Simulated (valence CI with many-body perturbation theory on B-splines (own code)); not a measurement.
## E1 line list for Og¹⁰⁵⁺

Method: configuration interaction combined with many-body perturbation theory (CI+MBPT): three valence electrons over a frozen Dirac-Fock core [Ne], a basis of 11 s, 11 p, 9 d, 7 f, 5 g, 2 h, 1 i functions for each j, with the one-electron correlation potential Σ1 (screened to all orders), the two-electron term Σ2, the three-electron term Σ3, Breit, model QED; selected single and double excitations, second order for the rest (own B-spline code, finite nucleus).

The last digits are not significant, and no measured levels were compared; by estimate large intervals hold to a few tenths of a per cent, small ones and those within an open d or f shell to about a per cent. The start configuration was taken from a lighter ion of the sequence.

Lines 1 to 50 of 267 in falling wavelength, among levels below 10417 eV, chosen from the strongest by gf and those to the six lowest levels. Wavelengths and rates use the calculated energies. Electric multipoles are in the length gauge, E1 and E2 with the static RPA response of the core. Weak lines are less certain than strong ones. Lines between different terms over intervals too small for the method are left out, as are lines whose strength nearly cancels. The highest levels of a list are the least certain.

Levels are named by their leading jj configuration (3d3/2^4 stands for four electrons in 3d with j = 3/2), which in mixed levels can hold well under half, so a name can repeat and another be missing. Letters in brackets count levels of one name in rising energy.

```csv
λ vac (Å),Upper,Lower,A (s⁻¹),S (a.u.) with core polarisation,S without
47.81,(3s 3p1/2 3p3/2) J=3/2 [a],(3s^2 3p3/2) J=3/2,3.12e+09,6.74e-04,6.82e-04
47.44,(3p1/2 3d3/2 3d5/2) J=9/2,(3s 3d3/2 3d5/2) J=7/2 [b],1.83e+10,9.65e-03,9.76e-03
42.33,(3s 3p1/2 3p3/2) J=5/2,(3s^2 3p3/2) J=3/2,3.02e+10,6.79e-03,6.87e-03
42.14,(3s 3p1/2 3d5/2) J=7/2,(3s^2 3d5/2) J=5/2,3.96e+10,1.17e-02,1.18e-02
38.37,(3s 3p1/2^2) J=1/2,(3s^2 3p1/2) J=1/2,8.24e+10,4.60e-03,4.65e-03
38.08,(3s 3p1/2 3p3/2) J=3/2 [b],(3s^2 3p3/2) J=3/2,5.29e+10,5.77e-03,5.83e-03
37.15,(3p1/2^2 3p3/2) J=3/2,(3s 3p1/2 3p3/2) J=3/2 [b],7.74e+10,7.83e-03,7.92e-03
37.00,(3p1/2^2 3d5/2) J=5/2,(3s 3p1/2 3d5/2) J=3/2,5.81e+10,8.71e-03,8.81e-03
36.91,(3p1/2 3p3/2 3d5/2) J=3/2 [a],(3s 3p3/2 3d5/2) J=5/2 [a],7.69e+10,7.63e-03,7.71e-03
36.66,(3s 3p1/2 3d3/2) J=3/2 [a],(3s 3p1/2 3p3/2) J=5/2,1.71e+10,1.66e-03,1.68e-03
36.57,(3p1/2^2 3d5/2) J=5/2,(3s 3p1/2 3d5/2) J=5/2 [b],6.39e+10,9.25e-03,9.36e-03
36.39,(3p1/2 3p3/2^2) J=5/2,(3s 3p3/2^2) J=5/2,5.47e+10,7.80e-03,7.89e-03
35.74,(3p1/2 3p3/2 3d5/2) J=7/2 [b],(3s 3p3/2 3d5/2) J=7/2 [a],4.50e+10,8.12e-03,8.21e-03
35.73,(3s 3p1/2 3d3/2) J=5/2,(3s 3p1/2 3p3/2) J=3/2 [b],1.98e+10,2.67e-03,2.70e-03
35.63,(3s 3p1/2 3p3/2) J=1/2,(3s^2 3p3/2) J=3/2,5.77e+10,2.57e-03,2.60e-03
35.34,(3p1/2 3p3/2 3d3/2) J=5/2 [a],(3p1/2 3p3/2^2) J=5/2,5.80e+10,7.59e-03,7.67e-03
35.25,(3p1/2 3p3/2 3d5/2) J=5/2 [b],(3s 3p3/2 3d5/2) J=7/2 [a],6.87e+10,8.90e-03,9.01e-03
35.04,(3p1/2 3p3/2^2) J=3/2,(3s 3p3/2^2) J=5/2,1.01e+11,8.59e-03,8.68e-03
34.88,(3p1/2 3p3/2 3d5/2) J=7/2 [a],(3s 3p3/2 3d5/2) J=9/2,9.01e+10,1.51e-02,1.53e-02
34.67,(3p1/2^2 3d3/2) J=3/2,(3s 3p1/2 3d3/2) J=5/2,1.37e+11,1.12e-02,1.14e-02
34.43,(3p1/2^2 3d5/2) J=5/2,(3s 3p1/2 3d5/2) J=7/2,1.25e+11,1.52e-02,1.53e-02
34.41,(3p1/2 3p3/2 3d3/2) J=5/2 [b],(3s 3p3/2 3d3/2) J=7/2,1.01e+11,1.22e-02,1.24e-02
34.20,(3p1/2 3p3/2 3d5/2) J=9/2,(3s 3p3/2 3d5/2) J=9/2,6.30e+10,1.24e-02,1.26e-02
33.83,(3p1/2^2 3p3/2) J=3/2,(3s 3p1/2 3p3/2) J=5/2,1.17e+11,8.94e-03,9.04e-03
33.43,(3p1/2^2 3d3/2) J=3/2,(3p1/2^2 3p3/2) J=3/2,1.02e+11,7.50e-03,7.58e-03
33.35,(3s 3p1/2 3d3/2) J=3/2 [a],(3s 3p1/2 3p3/2) J=3/2 [a],3.06e+10,2.24e-03,2.26e-03
32.65,(3s 3p1/2 3d3/2) J=5/2,(3s 3p1/2 3p3/2) J=5/2,2.36e+10,2.44e-03,2.46e-03
31.33,(3p1/2 3d3/2 3d5/2) J=9/2,(3p1/2 3p3/2 3d5/2) J=9/2,5.64e+10,8.56e-03,8.64e-03
30.99,(3p1/2^2 3p3/2) J=3/2,(3s 3p1/2 3p3/2) J=3/2 [a],1.09e+10,6.38e-04,6.46e-04
30.51,(3s 3p1/2 3d3/2) J=1/2,(3s 3p1/2 3p3/2) J=3/2 [b],7.80e+08,2.19e-05,2.24e-05
28.95,(3s 3p1/2 3d3/2) J=3/2 [b],(3s 3p1/2 3p3/2) J=3/2 [b],2.71e+09,1.30e-04,1.31e-04
28.73,(3s^2 3d3/2) J=3/2,(3s^2 3p3/2) J=3/2,1.79e+09,8.40e-05,8.39e-05
26.90,(3s 3p1/2 3d3/2) J=3/2 [b],(3s 3p1/2 3p3/2) J=5/2,1.32e+10,5.08e-04,5.15e-04
26.23,(3s 3p1/2 3d3/2) J=1/2,(3s 3p1/2 3p3/2) J=3/2 [a],1.20e+10,2.14e-04,2.16e-04
25.07,(3s 3p1/2 3d3/2) J=3/2 [b],(3s 3p1/2 3p3/2) J=3/2 [a],3.42e+09,1.06e-04,1.07e-04
12.54,(3s 3p1/2 3d5/2) J=5/2 [b],(3s^2 3d3/2) J=3/2,5.05e+11,2.95e-03,2.97e-03
12.33,(3p1/2^2 3d5/2) J=5/2,(3s 3p1/2 3d3/2) J=3/2 [b],4.68e+11,2.60e-03,2.62e-03
12.33,(3p1/2 3p3/2 3d5/2) J=9/2,(3s 3p3/2 3d3/2) J=7/2,3.29e+11,3.04e-03,3.06e-03
12.03,(3p1/2^2 3d3/2) J=3/2,(3s^2 3p3/2) J=3/2,2.11e+08,7.27e-07,7.35e-07
11.94,(3s 3p3/2 3d5/2) J=3/2 [a],(3s 3p3/2^2) J=3/2,1.73e+12,5.81e-03,5.85e-03
11.88,(3s 3p1/2 3d5/2) J=5/2 [a],(3s 3p1/2 3p3/2) J=3/2 [b],4.95e+09,2.46e-05,2.47e-05
11.82,(3p1/2 3d3/2 3d5/2) J=5/2 [b],(3s 3d3/2^2) J=3/2,8.10e+11,3.97e-03,3.99e-03
11.62,(3s 3d3/2 3d5/2) J=3/2 [b],(3s 3p3/2 3d3/2) J=1/2 [b],1.63e+12,5.04e-03,5.07e-03
11.61,(3s 3d3/2 3d5/2) J=5/2 [b],(3s 3p3/2 3d3/2) J=5/2 [b],1.38e+12,6.40e-03,6.45e-03
11.61,(3s 3d3/2 3d5/2) J=7/2 [b],(3s 3p3/2 3d3/2) J=5/2 [b],3.89e+12,2.40e-02,2.42e-02
11.60,(3p1/2 3d3/2 3d5/2) J=7/2,(3p1/2 3p3/2 3d3/2) J=7/2,9.13e+11,5.63e-03,5.67e-03
11.52,(3s 3p1/2 3d5/2) J=3/2,(3s 3p1/2 3p3/2) J=1/2,3.40e+12,1.03e-02,1.03e-02
11.52,(3p1/2 3p3/2 3d5/2) J=3/2 [a],(3p1/2 3p3/2^2) J=3/2,2.42e+12,7.30e-03,7.35e-03
11.51,(3s 3p1/2 3d5/2) J=5/2 [a],(3s 3p1/2 3p3/2) J=5/2,1.29e+11,5.85e-04,5.89e-04
11.47,(3s 3d3/2 3d5/2) J=1/2,(3s 3p3/2 3d3/2) J=1/2 [b],3.73e+12,5.55e-03,5.59e-03
```

Timing: the calculation behind this needed 1.8 min on one thread of Arm Neoverse V1. The host was shared with other jobs, which can slow a run.
